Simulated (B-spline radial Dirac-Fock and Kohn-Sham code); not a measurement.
# Scattering functions of Cr¹⁵⁺

System: the Cr¹⁵⁺ ion, configuration [He] 2s2 2p5.

Input of the calculation (task.json; shells as n, l, electrons):

```json
{"items": [{
  "Z": 24,
  "q": 15,
  "cfg": [[1, 0, 2], [2, 0, 2], [2, 1, 5]],
  "A": 52,
  "rrms": 3.6452,
  "do": ["scatter"],
  "s": [0.0, 0.05, 0.06, 0.07, 0.09, 0.11, 0.13, 0.17, 0.2, 0.25, 0.31, 0.39, 0.48, 0.59, 0.73, 0.9, 1.11, 1.37, 1.7, 2.1, 2.59, 3.21, 3.96],
  "pz": [0, 0.1, 0.2, 0.3, 0.4, 0.5, 0.6, 0.8, 1.0, 1.2, 1.4, 1.6, 1.8, 2.0, 2.5, 3.0, 4.0, 5.0, 7.0, 10.0, 15.0, 20.0, 30.0, 40.0, 60.0, 100.0],
  "hv_scatter": [1000, 5000, 10000, 20000, 30000, 100000, 500000, 1000000]
}]}
```

Run with: `python xray_run.py task.json out`

These are calculated numbers from an atomic code on a B-spline grid; the model is configuration-average Dirac-Fock orbitals. f₀ is the Fourier transform of the spherical electron density, S the Waller-Hartree incoherent function, and s = sin θ/λ. The electron scattering factor follows from the Mott-Bethe formula f_e = 0.023934 Å⁻¹·(Z − f₀)/s².

```
s (Å⁻¹)     f₀      S  f_e (Å)
      0  9.000  0.000        –
   0.05  8.989  0.013  143.706
   0.06  8.985  0.018   99.827
   0.07  8.979  0.025   73.369
   0.09  8.966  0.041   44.424
   0.11  8.949  0.062   29.772
   0.13  8.929  0.086   21.344
   0.17  8.878  0.146   12.523
    0.2  8.832  0.201    9.076
   0.25  8.740  0.312    5.844
   0.31  8.604  0.472    3.834
   0.39  8.385  0.730    2.457
   0.48  8.091  1.070    1.653
   0.59  7.676  1.542    1.122
   0.73  7.085  2.196    0.760
    0.9  6.316  3.014    0.523
   1.11  5.366  3.974    0.362
   1.37  4.297  4.990    0.251
    1.7  3.216  5.950    0.172
    2.1  2.336  6.704    0.118
   2.59  1.737  7.259    0.079
   3.21  1.376  7.701    0.053
   3.96  1.151  8.083    0.035
```

f₀ starts at the number of electrons, 9, and has fallen to half at s ≈ 1.32 Å⁻¹. The sum of ⟨r²⟩ over the electrons is 0.5769 bohr². For an ion f_e diverges as s goes to zero, because of the net charge.
